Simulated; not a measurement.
Reactions of CH6O2Si2 (`O=CO[SiH2][SiH3]`).

Isolated molecules relaxed with PBE0-D4/def2-TZVP; ΔE leaves out vibrations. CCSD(T)/CBS is the MP2 limit (def2-TZVPP, def2-QZVPP) plus CCSD(T) − MP2 in def2-TZVPP, frozen cores. This one scheme is used for every species, atoms too. DFT in def2-TZVPP. Open shells (•) are unrestricted, without spin–orbit coupling. Spin–orbit coupling would lower the free atoms: a little for C, O, Si. Elements past krypton have def2 core potentials. Bonds to Ge, I are less sure, by a few kJ/mol each and by 10 to 20 or more in all where they break to atoms, as the def2 sets lack core-valence functions. Scalar relativity is left out up to krypton. Each species was taken in one conformer, which may not be the lowest.

```csv
reaction,CCSD(T)/CBS(def2) (kJ/mol)
`O=CO[SiH2][SiH3]` + `O[SiH3]` → `[SiH3]O[SiH2][SiH3]` + `O=CO`,-20
`O=CO[SiH2][SiH3]` + H–F → `O=CO[SiH2]F` + SiH₄,-144
`O=CO[SiH2][SiH3]` + `[OH][GeH2][SiH3]` → `[SiH3][O][GeH2][SiH3]` + `O=CO[SiH3]`,?
`O=CO[SiH2][SiH3]` + NH₃ → `N[SiH2]OC=O` + SiH₄,-66
`O=CO[SiH2][SiH3]` + `O=CO` → `O=COC=O` + `O[SiH2][SiH3]`,?
`O=CO[SiH2][SiH3]` + `C=CI` → `[SiH3]/C=C/I` + `O=CO[SiH3]`,-6
`O=CO[SiH2][SiH3]` + `C=CS` → `C=CSC=O` + `O[SiH2][SiH3]`,16
`O=CO[SiH2][SiH3]` + H₂ → `O=CO[SiH3]` + SiH₄,-21
`O=CO[SiH2][SiH3]` + `O[SiH3]` → `O=CO[SiH2][SiH2]O` + SiH₄,-7
`O=CO[SiH2][SiH3]` → C• + 6 H• + 2 O• + 2 Si•,?
```

**Question.** Fill in the missing values. (An estimate is asked.)

**Answer.** The calculation gave: `O=CO[SiH2][SiH3]` + `[OH][GeH2][SiH3]` → `[SiH3][O][GeH2][SiH3]` + `O=CO[SiH3]`: -104.5 kJ/mol; `O=CO[SiH2][SiH3]` + `O=CO` → `O=COC=O` + `O[SiH2][SiH3]`: +59.6 kJ/mol; `O=CO[SiH2][SiH3]` → C• + 6 H• + 2 O• + 2 Si•: +3939.0 kJ/mol.

Largest T1 diagnostic: 0.017, for `O=COC=O`.

Wall-clock times of runs on species here (2 to 12 atoms): PBE0-D4/def2-TZVPP single point (20 runs), 0.05 to 4.4 s each on 2 to 4 threads, plus one NVIDIA H100 GPU for one of the runs; PBE0-D4/def2-TZVP vibrational analysis (16 runs), 0.15 s to 3.2 min each on 2 to 4 threads. They ran on various AMD EPYC, Arm Neoverse and Intel Xeon processors (where recorded). Some hosts and some GPUs were shared, and the program was a development build.
